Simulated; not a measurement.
The numbers below are computed, except where a source is named.
Species: the plutonium ion Pu4+. Configuration: [Rn] 5f4.

Level of theory: scalar-relativistic Kohn-Sham, SOGGA, spin-polarised, spherical densities, point nucleus; open shells are filled with parallel spins first (spin-orbit coupling, left out, can overturn this in heavy ions) (a radial shooting solver on a logarithmic mesh with Libxc functionals).

Energy parts (eV):
| part | energy |
|---|---|
| total | -804382.74 |
| kinetic | 956453.79 |
| electron-nucleus | -2042322.30 |
| Hartree | 294592.57 |
| exchange-correlation | -13106.81 |

Orbitals (lengths in bohr, moments of r in powers of bohr; r(max) is where P^2 peaks):
orbital	occ.	eigenvalue (eV)	r(max)
1s up	1	-122414.6	0.007798
1s down	1	-122414.6	0.007798
2s up	1	-23112.18	0.04667
2s down	1	-23112.16	0.04667
2p up	3	-19045.39	0.04016
2p down	3	-19045.38	0.04016
3s up	1	-5907.995	0.1323
3s down	1	-5907.543	0.1323
3p up	3	-4785.927	0.1357
3p down	3	-4785.455	0.1357
3d up	5	-3848.775	0.1110
3d down	5	-3848.403	0.1110
4s up	1	-1555.890	0.2943
4s down	1	-1555.580	0.2943
4p up	3	-1189.897	0.3158
4p down	3	-1189.629	0.3158
4d up	5	-834.1669	0.3186
4d down	5	-833.8716	0.3186
4f up	7	-461.1673	0.2754
4f down	7	-460.7160	0.2755
5s up	1	-382.2307	0.6081
5s down	1	-380.7256	0.6075
5p up	3	-267.8385	0.6772
5p down	3	-265.8733	0.6761
5d up	5	-150.5896	0.7621
5d down	5	-148.1872	0.7602
5f up	4	-44.1037	0.9675
5f down	0	-41.6295	0.9658
6s up	1	-90.6553	1.276
6s down	1	-88.2951	1.279
6p up	3	-61.5751	1.509
6p down	3	-59.7760	1.519

The highest occupied level is 5f up at -44.104 eV. The density falls to 0.001 e/bohr^3 at r = 3.35 bohr. For comparison, the ionisation energy in NIST's Atomic Spectra Database is 49 eV (theoretical). In exact Kohn-Sham theory the highest level is minus the ionisation energy, but local and semilocal functionals leave it too shallow, through self-interaction and a potential that decays too fast; potentials with the right tail come closer. Summed over all electrons, <r^2> = 46.83 bohr^2, which gives a Langevin (diamagnetic) susceptibility term of -37.1 x 10^-6 cm^3/mol. Spin moment in Bohr magnetons: 4.

Time and hardware: the run behind this took 0.36 s of wall time on one thread (processor not recorded).
